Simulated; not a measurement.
All-electron atom: Cr in [Ar] 3d4 4s2 (not the ground configuration).

All-electron calculation, scalar-relativistic Kohn-Sham, BLYP, spin-unpolarised, spherical densities, finite nucleus; Fermi nuclear charge, rms radius 3.6452 fm. Program: a radial shooting solver on a logarithmic mesh with Libxc functionals.

Energy parts (hartree):
part                       energy
total                 -1050.82572
kinetic                1061.53521
electron-nucleus      -2504.24591
Hartree                 440.62991
exchange-correlation    -48.74492

Orbitals (lengths in bohr, moments of r in powers of bohr):
orbital  occ.  eigenvalue (hartree)      <r>   <1/r>
1s          2             -216.3400  0.06355   23.88
2s          2             -24.68066   0.2932   5.050
2p          6             -20.77468   0.2599   4.952
3s          2              -2.85432   0.8972   1.575
3p          6              -1.80269   0.9569   1.438
3d          4              -0.21618    1.325   1.044
4s          2              -0.17686    3.211  0.4066

The highest occupied level is 4s at -4.813 eV. Summed over all electrons, <r^2> = 42.57 bohr^2, which gives a Langevin (diamagnetic) susceptibility term of -33.7 x 10^-6 cm^3/mol.

Timing: the calculation behind this took 0.11 s (wall time) on one thread (processor not recorded).
